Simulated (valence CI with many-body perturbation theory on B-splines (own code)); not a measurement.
**Lr XCVIII: electric-dipole lines**

Calculated by configuration interaction combined with many-body perturbation theory (CI+MBPT): four valence electrons over a frozen Dirac-Fock core [He], radial functions for each j: 11 s, 11 p, 10 d, 8 f, 5 g, 2 h, with the one-electron correlation potential Σ1 (screened to all orders), the two-electron term Σ2, the three-electron term Σ3, Breit, model QED; selected single and double excitations, second order for the rest, scaled by the run's own slope (own B-spline code, finite nucleus).

The last digits are not significant, and no measured levels were compared; by estimate large intervals hold to a few tenths of a per cent, small ones and those within an open d or f shell to about a per cent. Among the levels kept, up to 1200 cm⁻¹ of a level comes from second order outside the variational space, and about a tenth of that is noise between levels of different J, which matters for small intervals.

Lines 151 to 200 of 600 in falling wavelength, among levels below 2641.5 Ry, chosen from the strongest by gf and those to the six lowest levels. Wavelengths and rates use the calculated energies. Electric multipoles are in the length gauge with retardation, E1 and E2 with the static RPA response of the core. Weak lines are less certain than strong ones. Lines between different terms over intervals too small for the method are left out, as are lines whose strength nearly cancels. The highest levels of a list are the least certain.

Levels are named by their leading jj configuration (3d3/2^4 stands for four electrons in 3d with j = 3/2), which in mixed levels can hold well under half, so a name can repeat and another be missing. Letters in brackets count levels of one name in rising energy.

```csv
λ vac (Å),Upper,Lower,A (s⁻¹),log gf,Branch %
5.467,(2s 2p1/2 2p3/2 3p3/2) J=1 [b],(2s 2p1/2 2p3/2 3s) J=2 [b],4.10e+13,-0.26,2.5
5.464,(2s 2p1/2 2p3/2 3p3/2) J=2 [d],(2s 2p1/2 2p3/2 3s) J=1 [c],2.23e+12,-1.30,0.2
5.458,(2s 2p1/2 2p3/2 3p3/2) J=2 [d],(2s 2p1/2 2p3/2 3s) J=2 [c],1.96e+13,-0.36,1.6
5.445,(2s 2p1/2 2p3/2 3p3/2) J=1 [c],(2s 2p1/2 2p3/2 3s) J=1 [c],2.09e+13,-0.55,1.8
5.443,(2p1/2^2 2p3/2 3p3/2) J=2,(2p1/2^2 2p3/2 3s) J=1,2.48e+13,-0.26,1.4
5.439,(2s^2 2p1/2 3p3/2) J=2,(2s^2 2p1/2 3s) J=1,5.36e+13,0.08,69.1
5.438,(2s 2p1/2 2p3/2 3d3/2) J=0 [b],(2s 2p1/2 2p3/2 3p1/2) J=1 [b],1.38e+13,-1.21,0.1
5.438,(2s 2p1/2^2 4f7/2) J=4,(2s 2p1/2 2p3/2 3s) J=3,2.95e+12,-0.93,0.2
5.435,(2s 2p1/2 2p3/2 3p3/2) J=0 [a],(2s 2p1/2 2p3/2 3s) J=1 [a],4.46e+13,-0.70,3.1
5.434,(2s 2p1/2 2p3/2 3p3/2) J=2 [b],(2s 2p1/2 2p3/2 3s) J=1 [a],3.93e+12,-1.06,0.4
5.434,(2s 2p1/2 2p3/2 3p3/2) J=1 [a],(2s 2p1/2 2p3/2 3s) J=2 [a],9.66e+12,-0.89,1.0
5.434,(2s 2p1/2^2 3p3/2) J=2,(2s 2p1/2^2 3s) J=1,5.22e+13,0.06,18.1
5.433,(2s^2 2p1/2 3p3/2) J=1,(2s^2 2p1/2 3s) J=1,1.83e+13,-0.61,26.8
5.426,(2s^2 2p1/2 3p3/2) J=1,(2s^2 2p1/2 3s) J=0,3.63e+13,-0.32,53.2
5.424,(2s 2p1/2 2p3/2 3p3/2) J=1 [d],(2s 2p1/2 2p3/2 3s) J=2 [c],3.75e+12,-1.30,0.6
5.416,(2s 2p1/2 2p3/2 3d3/2) J=2 [b],(2s 2p1/2 2p3/2 3p1/2) J=2 [a],3.68e+12,-1.09,0.0
5.413,(2s 2p1/2 2p3/2 3p3/2) J=2 [d],(2s 2p1/2 2p3/2 3s) J=1 [b],2.94e+13,-0.19,2.4
5.411,(2s 2p1/2 2p3/2 3p3/2) J=0 [b],(2s 2p1/2 2p3/2 3s) J=1 [b],4.27e+13,-0.73,8.5
5.409,(2s 2p1/2 2p3/2 3p3/2) J=2 [b],(2s 2p1/2 2p3/2 3s) J=3,1.03e+13,-0.65,1.2
5.407,(2p1/2^2 2p3/2 3p3/2) J=2,(2p1/2^2 2p3/2 3s) J=2,2.49e+13,-0.26,1.4
5.402,(2s 2p1/2 2p3/2 3p3/2) J=1 [c],(2s 2p1/2 2p3/2 3s) J=0,2.81e+13,-0.43,2.4
5.399,(2s^2 2p3/2 3p3/2) J=2,(2s^2 2p3/2 3s) J=1,2.79e+13,-0.21,28.1
5.397,(2s 2p1/2^2 3p3/2) J=1,(2s 2p1/2^2 3s) J=1,1.87e+13,-0.61,1.3
5.386,(2s 2p1/2 2p3/2 3p3/2) J=1 [d],(2s 2p1/2 2p3/2 3s) J=0,5.74e+12,-1.13,0.9
5.381,(2s 2p1/2 2p3/2 3p3/2) J=2 [a],(2s 2p1/2 2p3/2 3s) J=2 [a],1.86e+13,-0.39,2.1
5.379,(2s 2p1/2 2p3/2 3p3/2) J=1 [d],(2s 2p1/2 2p3/2 3s) J=1 [b],3.64e+13,-0.32,5.7
5.377,(2s 2p1/2 2p3/2 3d3/2) J=1 [b],(2s 2p1/2 2p3/2 3p1/2) J=2 [a],8.06e+12,-0.98,0.1
5.369,(2s 2p1/2 2p3/2 3p3/2) J=3 [b],(2s 2p1/2 2p3/2 3s) J=3,3.01e+13,-0.04,3.7
5.364,(2s^2 2p3/2 3p3/2) J=2,(2s^2 2p3/2 3s) J=2,2.79e+13,-0.22,28.1
5.330,(2s 2p1/2 2p3/2 3d5/2) J=3 [c],(2p1/2^2 2p3/2 3s) J=2,1.68e+12,-1.30,0.1
5.326,(2p1/2^2 2p3/2 3p3/2) J=0,(2p1/2^2 2p3/2 3s) J=1,5.40e+13,-0.64,3.2
5.320,(2s 2p1/2 2p3/2 3p3/2) J=2 [b],(2s 2p1/2 2p3/2 3s) J=2 [a],9.75e+12,-0.68,1.1
5.294,(2s^2 2p3/2 3p3/2) J=0,(2s^2 2p3/2 3s) J=1,5.90e+13,-0.61,50.1
5.258,(2s 2p1/2 2p3/2 3p3/2) J=3 [c],(2s 2p1/2 2p3/2 3s) J=2 [b],6.65e+12,-0.71,0.6
5.169,(2s 2p1/2 2p3/2 3p3/2) J=2 [c],(2s 2p1/2 2p3/2 3s) J=1 [a],3.54e+12,-1.15,0.3
5.165,(2s 2p1/2 2p3/2 3p3/2) J=1 [d],(2s 2p1/2 2p3/2 3s) J=2 [b],8.76e+12,-0.98,1.4
4.708,(2s^2 2p1/2 5p1/2) J=1,(2s^2 2p1/2 4d3/2) J=1,1.07e+13,-0.97,2.5
4.687,(2s^2 2p1/2 5p1/2) J=1,(2s^2 2p1/2 4d3/2) J=2,5.17e+13,-0.29,12.1
4.685,(2s^2 2p1/2 5p1/2) J=0,(2s^2 2p1/2 4d3/2) J=1,6.12e+13,-0.70,14.5
4.672,(2s^2 2p1/2 5s) J=1,(2s^2 2p1/2 4p3/2) J=2,9.76e+13,-0.02,15.9
4.672,(2s^2 2p1/2 5s) J=0,(2s^2 2p1/2 4p3/2) J=1,1.17e+14,-0.42,20.8
4.670,(2s^2 2p1/2 5s) J=1,(2s^2 2p1/2 4p3/2) J=1,1.94e+13,-0.72,3.2
3.535,(2s^2 2p1/2 5s) J=1,(2s^2 2p1/2 4p1/2) J=0,1.03e+13,-1.24,1.7
3.508,(2s^2 2p1/2 5s) J=0,(2s^2 2p1/2 4p1/2) J=1,2.93e+13,-1.27,5.2
3.506,(2s^2 2p1/2 5s) J=1,(2s^2 2p1/2 4p1/2) J=1,1.94e+13,-0.97,3.2
3.425,(2s^2 2p1/2 5p1/2) J=1,(2s^2 2p1/2 4s) J=1,6.22e+13,-0.48,14.5
3.422,(2s^2 2p1/2 5p1/2) J=1,(2s^2 2p1/2 4s) J=0,3.12e+13,-0.78,7.3
3.413,(2s^2 2p1/2 5p1/2) J=0,(2s^2 2p1/2 4s) J=1,9.14e+13,-0.80,21.6
2.145,(2s 2p1/2^2 4p1/2) J=1,(2s 2p1/2^2 3d3/2) J=2,1.11e+14,-0.64,7.3
2.144,(2s 2p1/2^2 4p1/2) J=0,(2s 2p1/2^2 3d3/2) J=1,1.35e+14,-1.03,23.8
```

How does gf follow from A for the line at 5.413 Å?

gf = 1.4992 × (2J+1)_upper × A / σ², with σ = 18475435 cm⁻¹ and 2J+1 = 5: gf = 0.646.

Timing: the run behind this needed 81 s (wall time) on one thread of Intel Xeon Platinum 8488C (Sapphire Rapids). The host was shared with other jobs.
